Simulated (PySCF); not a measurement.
## Electron correlation in Mt⁹²⁺ (meitnerium, charge +92)

Starting occupation: [Ne] 3s2 3p5, 3p1/2 with m_j = +1/2, 3p3/2 with m_j = -3/2, -1/2, +1/2, +3/2. All numbers are calculated (PySCF 2.14, X2C-1e with screened-nucleus spin-orbit coupling, Gaussian nucleus, in an even-tempered Gaussian basis (17 s from 44 bohr⁻², ratio 2.4; 15 p from 57 bohr⁻², ratio 2.4; 4 d from 190 bohr⁻², ratio 2.6; 4 f from 290 bohr⁻², ratio 2.6)). Frozen: 1s2; 15 electrons correlated; the 44 highest virtual spinors left out.

MP2 pair energies summed by pair of shells (mhartree):

```tsv
pair	energy	share (%)
3p3/2-3p3/2	-103.79	13.3
2p1/2-2p3/2	-96.62	12.4
2p3/2-2p3/2	-90.47	11.6
3p3/2-3s1/2	-67.96	8.7
2p3/2-3p3/2	-64.08	8.2
3p1/2-3p3/2	-51.71	6.6
2p3/2-2s1/2	-44.79	5.7
2p1/2-2s1/2	-33.35	4.3
2p1/2-3p3/2	-31.07	4.0
2p3/2-3s1/2	-29.78	3.8
2p1/2-2p1/2	-27.60	3.5
3p1/2-3s1/2	-25.31	3.2
2p3/2-3p1/2	-24.47	3.1
2s1/2-2s1/2	-17.12	2.2
2s1/2-3p3/2	-16.11	2.1
2p1/2-3s1/2	-15.26	2.0
3s1/2-3s1/2	-13.69	1.8
2s1/2-3s1/2	-11.26	1.4
2p1/2-3p1/2	-9.54	1.2
2s1/2-3p1/2	-7.31	0.9
```

Total MP2 correlation energy: -781.29 mhartree.

At this charge the one-electron X2C treatment keeps the bare 1/r₁₂, with no two-electron picture change or Breit term. The effect here is smaller than on the frozen 1s shell.
